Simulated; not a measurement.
Excited configurations of neutral curium: one electron is placed in a higher orbital outside [Rn] 5f7 7s2. The ground configuration is [Rn] 5f7 6d1 7s2. All-electron calculation, Dirac Kohn-Sham, PBE, spin-unpolarised, spherical densities, point nucleus; open shells are shared between the two j in proportion to 2j + 1. Program: a radial shooting solver on a logarithmic mesh with Libxc functionals. Excitation = E - E(ground); binding = E(ion) - E, where the ion is the core of charge +1; n* = 1/sqrt(2 binding) in atomic units, and the quantum defect is n - n*. Eigenvalue and <r> are those of j = l + 1/2.

| outer orbital | excitation (eV) | binding (eV) | quantum defect | eigenvalue (eV) | <r> (bohr) |
|---|---|---|---|---|---|
| 6f | 4.285 | 0.931 | 2.178 | -0.425 | 16.69 |
| 7p | 1.269 | 3.947 | 5.143 | -1.736 | 5.641 |
| 7d | 3.707 | 1.510 | 3.998 | -0.710 | 11.44 |
| 7f | 4.559 | 0.657 | 2.450 | -0.367 | 27.96 |

The Delta-SCF ionisation energy is 5.217 eV (NIST Atomic Spectra Database: 5.992 eV, measured). Self-interaction in the functional shifts the binding energies and quantum defects, so they are the method's values and not measured ones. Spin polarisation and multiplet splitting are left out, so open shells lie too high by an amount that depends on their filling. Sharing an open shell by 2j + 1 raises it above the true ground level by a part of the spin-orbit splitting, which enters the differences from NIST.

Beside tabulated values, note that spin-unpolarised runs miss the spin-polarisation part of the exchange energy of open shells.

Time and hardware: 6 timed runs behind this needed 0.19 to 0.25 s of wall time each (median 0.19 s), on one thread (processor not recorded).
